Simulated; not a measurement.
Results of a calculation; reference values are marked as such.
Question: The mean radii <r> (bohr) of the occupied orbitals of an atom or ion are listed with their occupations. Code: a radial shooting solver on a logarithmic mesh with Libxc functionals. Model: non-relativistic Kohn-Sham, PBE, spin-polarised, spherical densities, point nucleus.

orbital  occ.      <r>
1s          2  0.01481
2s          2  0.06160
2p          6  0.05187
3s          2   0.1487
3p          6   0.1403
3d         10   0.1208
4s          2   0.2803

Name the element and its charge. Open shells, if any, are filled with parallel spins first.

Answer: Z = 102, nobelium, charge +72: No72+ in [Ar] 3d10 4s2. The 1s radius gives Z: for a bare nucleus <r> = 1.5/Z, 0.01471 bohr for Z = 102, and screening makes it slightly larger (0.01481 here). The occupations add up to 30, and the charge is Z minus that.

Run time: the run behind this took 0.11 s of wall time on one thread (processor not recorded).
